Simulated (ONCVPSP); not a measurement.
## Pseudopotential generation for lawrencium: ONCV, LDA (Perdew-Zunger), fully relativistic.

- Element: Lr (Z = 103)
- Generator: ONCVPSP 4.0.1
- Type: optimised norm-conserving Vanderbilt (ONCV)
- Functional: LDA (Perdew-Zunger)
- Relativity: fully relativistic
- Frozen core: [Xe] 4f14 5d10
- Valence charge: 25
- Reference configuration: 5f14 6s2 6p6 7s2 7p1
- Partial waves: 6s+7s: rc 1.75 bohr, ncon 5, nbas 8, qcut 6.2 1/bohr, 2 projectors; 6p+7p: rc 2.30 bohr, ncon 3, nbas 8, qcut 7.4 1/bohr, 2 projectors; d scattering state at 0.15 Ha: rc 2.20 bohr, ncon 4, nbas 8, qcut 4.2 1/bohr, 2 projectors, debl 1.2 Ha; 5f: rc 0.85 bohr, ncon 4, nbas 7, qcut 14 1/bohr, 2 projectors, debl 1.7 Ha
- Local potential: polynomial inside 0.80 bohr (lpopt 5, dvloc0 0 Ha)
- Core correction: Teter function, fcfact 6, rcfact 1.5

Open shells are filled in proportion to 2j + 1.

In the d channel the program set the typed energies aside and used 0.050, 1.250 Ha (j = l + 1/2; the other j can differ).

All-electron outer shells of the reference configuration (LDA (Perdew-Zunger), scalar-relativistic, ld1.x):

```tsv
shell	level (eV)	outermost node (bohr)	outermost maximum (bohr)
5d	-160.58	0.36	0.64
6s	-73.99	0.62	1.07
6p	-32.61	0.72	1.32
5f	-14.47	0.35	0.76
7s	-6.82	1.40	2.79
7p	-1.99	1.84	4.22
```

(1) Estimate the cutoffs (Ha) at which the residual kinetic energy of the hardest occupied pseudo-wave falls to 1 and 0.1 mHa per electron.

(2) What does a ghost test show?

(3) Which valence shell sets the plane-wave cutoff?

Results:

(1) 144 Ha and 266 Ha.

(2) Ghosts flagged at negative energy: s at -765.5 eV, p3/2 at -367.0 eV, d5/2 at -78.8 eV, p1/2 at -242.4 eV, d3/2 at -53.6 eV; GHOST(+) flagged for s at 217.5 eV. A true bound ghost makes a file unfit for plane-wave use.

(3) 5f: 144 Ha for 1 mHa per electron, against 20 Ha for 6s.

Its largest configuration-test error is -0.9 meV (5f14 6s2 6p6 6d0.5 7s1.5 7p1). 1 of 4 tests not solved or not reliable.

Run time: the ONCVPSP run behind this took 11 s of wall time on one thread (processor not recorded).
